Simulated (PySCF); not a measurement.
C5H9O2, charge -1, singlet, at a GFN2-xTB geometry (a state made from the parent by changing its charge) (in this run its highest filled SCF level lies above zero, so its values depend strongly on the basis, on diffuse functions most of all); PySCF with SVWN5/STO-3G.

The PySCF input:
```python
from pyscf import gto, scf, dft

mol = gto.M(
    atom='''
C     0.65897177    1.24113303    1.02587836
C     0.40155324   -0.10341271    0.34521274
C    -0.06172516   -1.12159933    1.38233926
C     1.66762993   -0.58256515   -0.35505752
C    -0.78373717    0.15038754   -0.71691203
O    -1.91252710    0.25045638   -0.21946331
O    -0.44021138    0.24785285   -1.90022824
H     0.99525423    1.97379198    0.29302044
H     1.42054585    1.15653419    1.80913303
H    -0.26443740    1.60480081    1.47354971
H     0.63325864   -1.18149017    2.22595760
H    -1.04404664   -0.82880837    1.74829101
H    -0.14878782   -2.11059468    0.93290587
H     1.90451026    0.09108492   -1.17564610
H     1.51480963   -1.57552096   -0.77538077
H     2.51464562   -0.61993209    0.33693648
''',
    basis='sto-3g',
    charge=-1,
    verbose=4,
)

mf = dft.RKS(mol)
mf.xc = 'lda,vwn'
mf.kernel()
mf.analyze()
```

Question: Write the output that PySCF gives for this input, abridged.

Answer: 
```
PySCF version 2.14.0

[INPUT] verbose = 4
[INPUT] num. atoms = 16
[INPUT] num. electrons = 56
[INPUT] charge = -1
[INPUT] spin (= nelec alpha-beta = 2S) = 0
[INPUT] symmetry False subgroup None
[INPUT] Mole.unit = angstrom
[INPUT] Symbol           X                Y                Z      unit          X                Y                Z       unit  Magmom
[...]
nuclear repulsion = 317.773316836277
number of shells = 30
number of NR pGTOs = 132
number of NR cGTOs = 44
basis = sto-3g
ecp = {}

******** <class 'pyscf.dft.rks.RKS'> ********
method = RKS
initial guess = minao
damping factor = 0
level_shift factor = 0
DIIS = <class 'pyscf.scf.diis.CDIIS'>
diis_start_cycle = 1
diis_space = 8
diis_damp = 0
SCF conv_tol = 1e-09
SCF conv_tol_grad = None
SCF max_cycles = 50
direct_scf = True
direct_scf_tol = 1e-13
XC library pyscf.dft.libxc version 7.1.2
    S. Lehtola, C. Steigemann, M. J. T. Oliveira, and M. A. L. Marques,  SoftwareX 7, 1–5 (2018)
XC functionals = lda,vwn
    P. A. M. Dirac,  Math. Proc. Cambridge Philos. Soc. 26, 376 (1930)
    F. Bloch,  Z. Phys. 57, 545 (1929)
    S. H. Vosko, L. Wilk, and M. Nusair,  Can. J. Phys. 58, 1200 (1980)
radial grids:
    Treutler-Ahlrichs [JCP 102, 346 (1995); DOI:10.1063/1.469408] (M4) radial grids

becke partition: Becke, JCP 88, 2547 (1988); DOI:10.1063/1.454033
pruning grids: <function nwchem_prune>
grids dens level: 3
symmetrized grids: False
atomic radii adjust function: <function treutler_atomic_radii_adjust>
small_rho_cutoff = 0
Set gradient conv threshold to 3.16228e-05
Initial guess from minao.
tot grids = 187032
init E= -339.651926244406
[...]
cycle= 1 E= -338.638390435582  delta_E= 1.01  |g|= 0.853  |ddm|= 5.12
[...]
cycle= 2 E= -338.098793846239  delta_E= 0.54  |g|= 1.67  |ddm|= 3.53
[...]
cycle= 3 E= -338.873050269195  delta_E= -0.774  |g|= 0.23  |ddm|= 2.54
[...]
cycle= 4 E= -338.887466905371  delta_E= -0.0144  |g|= 0.0851  |ddm|= 0.427
[...]
cycle= 5 E= -338.886595387589  delta_E= 0.000872  |g|= 0.101  |ddm|= 0.212
[...]
cycle= 6 E= -338.889704534438  delta_E= -0.00311  |g|= 0.00804  |ddm|= 0.131
[...]
cycle= 7 E= -338.889724461306  delta_E= -1.99e-05  |g|= 0.00197  |ddm|= 0.013
[...]
cycle= 8 E= -338.889725489755  delta_E= -1.03e-06  |g|= 0.00054  |ddm|= 0.00265
[...]
cycle= 9 E= -338.889725593641  delta_E= -1.04e-07  |g|= 8.33e-05  |ddm|= 0.000941
[...]
cycle= 10 E= -338.889725595743  delta_E= -2.1e-09  |g|= 6.42e-06  |ddm|= 0.000139
[...]
cycle= 11 E= -338.889725595764  delta_E= -2.02e-11  |g|= 1.1e-06  |ddm|= 1.71e-05
[...]
Extra cycle  E= -338.889725595763  delta_E= 9.09e-13  |g|= 1.56e-06  |ddm|= 3.48e-06
converged SCF energy = -338.889725595763
**** SCF Summaries ****
Total Energy =                        -338.889725595762684
Nuclear Repulsion Energy =             317.773316836276535
One-electron Energy =                -1111.793527457843084
Two-electron Energy =                  455.130485025803864
Two-electron Coulomb Energy =          500.584923796688884
DFT Exchange-Correlation Energy =      -45.454438770884991
HOMO-LUMO gap [eV] =                     5.005870192614120
**** MO energy ****
[...]
 ** Mulliken pop on meta-lowdin orthogonal AOs  **
 ** Mulliken pop  **
 ** Mulliken atomic charges  **
charge of    0C =     -0.18366
charge of    1C =     -0.03057
charge of    2C =     -0.18683
charge of    3C =     -0.18518
charge of    4C =     -0.00866
charge of    5O =     -0.36836
charge of    6O =     -0.36549
charge of    7H =      0.04104
charge of    8H =      0.02038
charge of    9H =      0.04648
charge of   10H =      0.02047
charge of   11H =      0.05203
charge of   12H =      0.03710
charge of   13H =      0.05028
charge of   14H =      0.03987
charge of   15H =      0.02110

WARN: System has nonzero charge -1; the dipole moment is origin-dependent.
Location of origin: [0. 0. 0.]

Dipole moment(X, Y, Z, Debye):  3.67267, -0.70509,  3.32508
```
